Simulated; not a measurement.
Rn26+, configuration [Kr] 4d10 4f14 (the NIST ground configuration).

All-electron calculation, scalar-relativistic Kohn-Sham, SCAN, spin-polarised, spherical densities, finite nucleus; meta-GGA in the generalised Kohn-Sham scheme; Fermi nuclear charge, rms radius 5.6915 fm. Program: a radial shooting solver on a logarithmic mesh with Libxc functionals.

Energy parts (eV):
total: -632977.59
kinetic: 726232.64
electron-nucleus: -1545086.56
Hartree: 196626.65
exchange-correlation: -10750.32

Orbitals (lengths in bohr, moments of r in powers of bohr; r(max) is where P^2 peaks):
| orbital | occ. | eigenvalue (eV) | <r> | r(max) |
|---|---|---|---|---|
| 1s | 2 | -99383.61 | 0.01504 | 0.009125 |
| 2s | 2 | -18705.10 | 0.06320 | 0.05337 |
| 2p | 6 | -15970.13 | 0.05796 | 0.04488 |
| 3s | 2 | -5114.858 | 0.1628 | 0.1505 |
| 3p | 6 | -4337.063 | 0.1656 | 0.1516 |
| 3d | 10 | -3590.997 | 0.1503 | 0.1238 |
| 4s | 2 | -1729.437 | 0.3540 | 0.3365 |
| 4p | 6 | -1471.335 | 0.3768 | 0.3558 |
| 4d | 10 | -1186.471 | 0.3900 | 0.3591 |
| 4f | 14 | -877.5274 | 0.3866 | 0.3150 |

The highest occupied level is 4f at -877.53 eV. Summed over all electrons, <r^2> = 5.976 bohr^2, which gives a Langevin (diamagnetic) susceptibility term of -4.73 x 10^-6 cm^3/mol. For comparison, the ionisation energy in NIST's Atomic Spectra Database is 850 eV (theoretical). In exact Kohn-Sham theory the highest level is minus the ionisation energy, but local and semilocal functionals leave it too shallow, through self-interaction and a potential that decays too fast; potentials with the right tail come closer.

Beside tabulated values, note that scalar-relativistic runs lack spin-orbit coupling.

Empty levels of this run are not shown, since the potential may be unsettled where no density lies.

Timing: the run behind this took 0.21 s of wall time on one thread (processor not recorded).
